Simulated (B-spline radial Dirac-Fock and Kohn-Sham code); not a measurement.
Electron momentum distribution of Lr¹⁶⁺: Compton profiles

System: the Lr¹⁶⁺ ion in the configuration [Xe] 4f14 5d10 5f7 6s2.

Input of the calculation (task.json; shells as n, l, electrons):

```json
{"items": [{
  "Z": 103,
  "q": 16,
  "cfg": [[1, 0, 2], [2, 0, 2], [2, 1, 6], [3, 0, 2], [3, 1, 6], [3, 2, 10], [4, 0, 2], [4, 1, 6], [4, 2, 10], [4, 3, 14], [5, 0, 2], [5, 1, 6], [5, 2, 10], [5, 3, 7], [6, 0, 2]],
  "A": 266,
  "rrms": 5.9465,
  "do": ["scatter"],
  "s": [0.0, 0.09, 0.1, 0.13, 0.16, 0.19, 0.23, 0.28, 0.35, 0.42, 0.52, 0.63, 0.77, 0.94, 1.15, 1.4, 1.72, 2.1, 2.56, 3.13, 3.82, 4.67, 5.7],
  "pz": [0, 0.1, 0.2, 0.3, 0.4, 0.5, 0.6, 0.8, 1.0, 1.2, 1.4, 1.6, 1.8, 2.0, 2.5, 3.0, 4.0, 5.0, 7.0, 10.0, 15.0, 20.0, 30.0, 40.0, 60.0, 100.0],
  "hv_scatter": [2000, 8047.8, 17479.3, 30000, 50000, 200000, 500000, 1000000]
}]}
```

Command: `python xray_run.py task.json out`

The computed values come from an atomic code on a B-spline grid: the impulse approximation on relativistic Hartree-Fock (Dirac-Fock) wave functions, averaged over the configuration. pz is in atomic units of momentum; subshell profiles are per electron, for a selection of subshells; open shells are spread over both j values by their weights.

```
 pz   J total   J 4s1/2   J 4d5/2   J 5d5/2   J 6s1/2
  0     5.877    0.0948    0.0507     0.111     0.336
0.2     5.856    0.0946    0.0507     0.111     0.327
0.3     5.830    0.0944    0.0507     0.111     0.316
0.4     5.795    0.0940    0.0507     0.111     0.302
0.5     5.753    0.0936    0.0507     0.111     0.284
0.6     5.703    0.0931    0.0507     0.111     0.264
0.8     5.590    0.0918    0.0507     0.111     0.220
  1     5.467    0.0902    0.0507     0.111     0.174
1.2     5.343    0.0882    0.0507     0.110     0.133
1.4     5.224    0.0860    0.0507     0.110    0.0994
1.6     5.111    0.0835    0.0507     0.109    0.0747
1.8     5.003    0.0807    0.0507     0.108    0.0586
  2     4.895    0.0778    0.0507     0.106    0.0497
2.5     4.597    0.0697    0.0506    0.0987    0.0447
  3     4.226    0.0610    0.0504    0.0865    0.0430
  4     3.359    0.0439    0.0493    0.0543    0.0235
  5     2.632    0.0296    0.0467    0.0267   0.00913
  7     1.860    0.0138    0.0366   0.00687   0.00644
 10     1.244    0.0104    0.0174   0.00552   0.00175
 15    0.6431   0.00640   0.00328   0.00125  0.000824
 20    0.3728   0.00184   0.00224  0.000473  0.000275
 30    0.1546   0.00100   0.00135  0.000326  8.39e-05
 40   0.07631  0.000503  0.000447  0.000113  4.69e-05
 60   0.02566  5.00e-05  4.28e-05  1.09e-05  4.46e-06
100  0.006494  2.77e-05    < 1e-6    < 1e-6  2.28e-06
```

J(0) = 5.877. The 6s1/2 subshell gives the largest part, 11 %.

Mean momentum ⟨p⟩ by subshell (a.u.): 1s1/2 142, 2s1/2 50.0, 2p1/2 64.2, 2p3/2 47.3, 3s1/2 24.1, 3p1/2 28.6, 3p3/2 23.6, 3d3/2 28.3, 3d5/2 27.0, 4s1/2 13.0, 4p1/2 14.7, 4p3/2 12.6, 4d3/2 14.3, 4d5/2 13.8, 4f5/2 15.3, 4f7/2 15.0, 5s1/2 6.90, 5p1/2 7.45, 5p3/2 6.53, 5d3/2 6.91, 5d5/2 6.66, 5f5/2 6.49, 5f7/2 6.39, 6s1/2 3.79.
